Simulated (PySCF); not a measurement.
An unknown gives this computed stick spectrum. The calculation used PySCF, TDDFT PBE0/def2-SVPD, vertical, gas phase, core orbitals frozen in the response. Geometries: GFN2-xTB, one conformer each. Relativistic effects are left out although some hold elements past zinc.

```json
{"state": "S1", "E (eV)": "4.12", "f": "0.0002"}
{"state": "S2", "E (eV)": "4.69", "f": "0.0001"}
{"state": "S3", "E (eV)": "5.81", "f": "0.023"}
{"state": "S4", "E (eV)": "6.01", "f": "0.145"}
{"state": "S5", "E (eV)": "6.27", "f": "0.0004"}
{"state": "S6", "E (eV)": "6.52", "f": "0.052"}
```

Triplets computed (Tamm–Dancoff): 3.87, 4.12 eV.

Question: Which candidate is it?
A. `C#CC1C[SiH2]C1`
B. `CC1=PC=PC(C)=P1`
C. `C=[CH][Ga]1[CH2]CC[CH2]1`

Answer: C. Its S1 lies at 4.12 eV; the nearest of the others has S1 at 3.60 eV. S1 is HOMO→LUMO (99%). Löwdin shares by element: HOMO carbon 57% or more, gallium 20% (atoms not listed hold the other 24%); LUMO carbon 42% or more, gallium 40% (atoms not listed hold the other 17%). At the same level the other candidates give, for their lowest levels:
- `Cc1pcpc(C)p1`: 3.60 eV (f 0.000); 3.62 eV (f 0.004); 3.68 eV (f 0.014); 3.75 eV (f 0.000); 3.78 eV (f 0.010); T1 2.52 eV; HOMO -7.10, LUMO -2.35 eV
- `C#CC1C[SiH2]C1`: 6.19 eV (f 0.001); 6.54 eV (f 0.054); 6.68 eV (f 0.001); 7.04 eV (f 0.083); 7.11 eV (f 0.078); T1 5.31 eV; HOMO -7.53, LUMO -0.01 eV

Run times: 3 timed runs behind this (TDDFT PBE0/def2-SVPD; inputs of 14 to 18 atoms) needed 47 s to 2.2 min of wall time each, on one thread of Arm Neoverse N1 or Arm Neoverse V2 (where recorded). Some hosts were shared with other jobs.
